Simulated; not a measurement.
Gas-phase electronic energies from the program, PBE0-D4/def2-TZVP geometries. CBS: MP2 limit from def2 TZ/QZ plus the TZ coupled-cluster correction, frozen cores. Functionals use def2-TZVPP. One conformer a species, not always the lowest.

`[SiH3][SiH]1OC[SiH2]1` + `SC1CO1` → `[SiH3]SC1CO1` + `C1O[SiH2][SiH2]1`  (cleavage of the Si–Si bond)

CCSD(T)/CBS gives -13.4 kcal/mol.

Task: Another level gave -11.5 kcal/mol. Which?
A. MP2/def2-TZVPP
B. PBE0/def2-TZVPP
C. CCSD/def2-TZVPP
D. ωB97M-V/def2-TZVPP

Result: B. PBE0 -11.5, MP2/def2-TZVPP -15.3, CCSD/def2-TZVPP -13.1, ωB97M-V -14.0 kcal/mol.

Largest T1 diagnostic among the species: 0.014.

From PBE to PBE0 (25 % exact exchange), in def2-TZVPP and without D4, ΔE moves by −1.1 kcal/mol.

CCSD(T)/CBS has its own doubt, a few kJ/mol and more with outer-core shells, so smaller differences from it don't rank the levels.

Wall times of runs on species here: PBE0-D4/def2-TZVP vibrational analysis (3 runs), 99 s to 3.1 min each. They ran on 2 to 4 threads of Arm Neoverse V1 (where recorded). Some shared hosts; development build.
